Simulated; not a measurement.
Cs3+, configuration [Kr] 4d10 5s2 5p3.5 6p0.5 (fractional occupations, a model configuration).

Calculated with a radial shooting solver on a logarithmic mesh with Libxc functionals: Dirac Kohn-Sham, PBE, spin-unpolarised, spherical densities, finite nucleus; open shells fill j = l - 1/2 first; Fermi nuclear charge, rms radius 4.8041 fm.

Energy parts (eV):
| part | energy |
|---|---|
| total | -211903.79 |
| kinetic | 225652.90 |
| electron-nucleus | -513613.38 |
| Hartree | 81270.80 |
| exchange-correlation | -5214.11 |

Orbitals (lengths in bohr, moments of r in powers of bohr; <r^-3> diverges for s and p1/2):
orbital  occ.  eigenvalue (eV)   <1/r>      <r>  <r^-3>      <r^2>
1s1/2       2        -35801.82   59.40  0.02611       -  0.0009251
2s1/2       2        -5641.714   13.92   0.1117       -    0.01477
2p1/2       2        -5309.686   13.90  0.09403       -    0.01089
2p3/2       4        -4957.407   12.73  0.09992    5924    0.01216
3s1/2       2        -1198.917   4.989   0.2987       -     0.1021
3p1/2       2        -1060.187   4.901   0.2887       -    0.09685
3p3/2       4        -992.6692   4.611   0.3004    1163     0.1047
3d3/2       4        -748.8797   4.470   0.2713   187.9    0.08708
3d5/2       6        -734.5451   4.396   0.2750   172.7    0.08933
4s1/2       2        -252.5360   2.036   0.6943       -     0.5443
4p1/2       2        -202.7195   1.929   0.7200       -     0.5900
4p3/2       4        -188.9233   1.835   0.7473   238.2     0.6353
4d3/2       4        -107.8475   1.604   0.8273   30.78     0.7959
4d5/2       6        -105.5477   1.580   0.8374   28.03     0.8154
5s1/2       2         -56.2016  0.7952    1.660       -      3.085
5p1/2       2         -42.9636  0.7065    1.850       -      3.847
5p3/2     1.5         -40.9149  0.6778    1.917   35.42      4.129
6p1/2     0.5         -16.4852  0.3138    4.123       -      18.91
6p3/2       0         -16.0238  0.3050    4.233   8.067      19.92

The highest occupied level is 6p1/2 at -16.485 eV. The electron density at the nucleus is 2.963e+05 e/bohr^3. Summed over all electrons, <r^2> = 44.20 bohr^2, which gives a Langevin (diamagnetic) susceptibility term of -35 x 10^-6 cm^3/mol.

The calculation behind this took 0.13 s of wall time on one thread (processor not recorded).
